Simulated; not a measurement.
Values are calculated unless marked as measured or tabulated.
Q: Spin polarisation of the 7p4 shell in Lv. Start: [Rn] 5f14 6d10 7s2 7p(up 2, down 2); electrons of 7p are moved from spin down to spin up, other shells keep equal spins. Level of theory: non-relativistic Kohn-Sham, PBEsol, spin-polarised, spherical densities, point nucleus (a radial shooting solver on a logarithmic mesh with Libxc functionals). Estimate the energy gained and the exchange splitting at a moment of 2 Bohr magnetons.

A: At moment 2 the spin-polarisation energy is -0.508 eV and the 7p exchange splitting 1.025 eV, that is 0.513 eV per Bohr magneton; E = -I m^2/4 would give I = 0.508 eV.

Run times: of two timed runs behind this, the shorter needed 0.26 s of wall time and the longer 0.27 s, on one thread (processor not recorded).
